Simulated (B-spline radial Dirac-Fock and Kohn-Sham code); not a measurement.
**K-line shifts caused by a second vacancy in Fm²⁺**

System: Fm²⁺, configuration [Rn] 5f12, inside a Watson sphere of charge -2 and radius 2.4 Å (a model of the Madelung potential; inside it an electron's potential energy is raised by 12.0 eV).

These are calculated numbers from a radial B-spline solver; the model is Dirac-Fock (average of configuration) total-energy differences with a finite nucleus, the Breit interaction including its frequency dependence, and self-energy and vacuum-polarisation corrections. Each two-hole energy is an average over J within one jj subconfiguration, not an observable level; in light atoms, where LS coupling holds, the j-resolved values are not observed lines, and for a K spectator the Kα1 hypersatellite is nearly forbidden. No correlation.

Lines without a spectator: Kα2 (K-L2) 115278.3 eV, Kα1 (K-L3) 121053.0 eV, Kβ3 (K-M2) 135134.4 eV, Kβ1 (K-M3) 136504.4 eV. Shifts in eV with one spectator hole (a dash: not computed, or left out as unreliable):

```tsv
spectator hole	Kα2	Kα1	Kβ3	Kβ1
K (1s)	+1639.4	+1892.6	+2164.5	+2226.0
L2 (2p1/2)	+244.4	+370.0	–	+607.6
L3 (2p3/2)	+116.8	+153.1	+337.9	–
M2 (3p1/2)	–	+66.0	+105.6	+127.6
M3 (3p3/2)	+20.96	–	+66.1	+71.4
M4 (3d3/2)	+5.46	+4.21	–	–
M5 (3d5/2)	-1.08	+5.59	–	–
```
